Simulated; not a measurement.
Reactions of C$_{2}$H$_{7}$GaO$_{2}$S (`C[O][Ga]([SH])[O]C`).

Gas-phase electronic energies from the program, PBE0-D4/def2-TZVP geometries. CBS: MP2 limit from def2 TZ/QZ plus the TZ coupled-cluster correction, frozen cores. This one scheme is used for every species. Triplets are unrestricted, without spin–orbit coupling. For Ga outer-core shells are correlated without core-valence functions, which leaves a few kJ/mol of doubt a bond. Scalar relativity is left out up to krypton. Each species was taken in one conformer, which may not be the lowest.

Order these by ΔE at CCSD(T)/CBS, lowest first. (Best estimate.)
A. `C[O][Ga]([SH])[O]C` + `CC1=CB1` → `CC1=C(C)B1` + `C[O][Ga]([OH])[SH]`
B. `C[O][Ga]([SH])[O]C` + H₂ → `C[O][GaH][O]C` + H₂S
C. `C[O][Ga]([SH])[O]C` → `C[O][GaH][SH]` + `C=O`
D. `C[O][Ga]([SH])[O]C` → `[CH2]` (triplet) + `C[O][Ga]([OH])[SH]`
E. `C[O][Ga]([SH])[O]C` + CH₃OH → `C[O][Ga]([O]C)[O]C` + H₂S
F. `C[O][Ga]([SH])[O]C` + H₂ → `C[O][GaH][SH]` + CH₃OH
G. `C[O][Ga]([SH])[O]C` + H₂O → `C[O][Ga]([OH])[SH]` + CH₃OH
H. `C[O][Ga]([SH])[O]C` + CH₄ → `C[O][Ga]([CH3])[SH]` + CH₃OH

A (-19.4 kcal/mol), G (-0.4 kcal/mol), F (+7.5 kcal/mol), E (+10.0 kcal/mol), H (+13.7 kcal/mol), B (+16.1 kcal/mol), C (+37.3 kcal/mol), D (+89.2 kcal/mol).

Largest T1 diagnostic: 0.015, for `C=O`.

Wall-clock times of runs on species here: PBE0-D4/def2-TZVP vibrational analysis (12 runs), 0.15 s to 3.4 min each. They ran on 2 to 4 threads of various AMD EPYC and Arm Neoverse processors (where recorded), plus one NVIDIA H100 GPU for 2 of the runs. Some shared hosts and GPUs; development build.
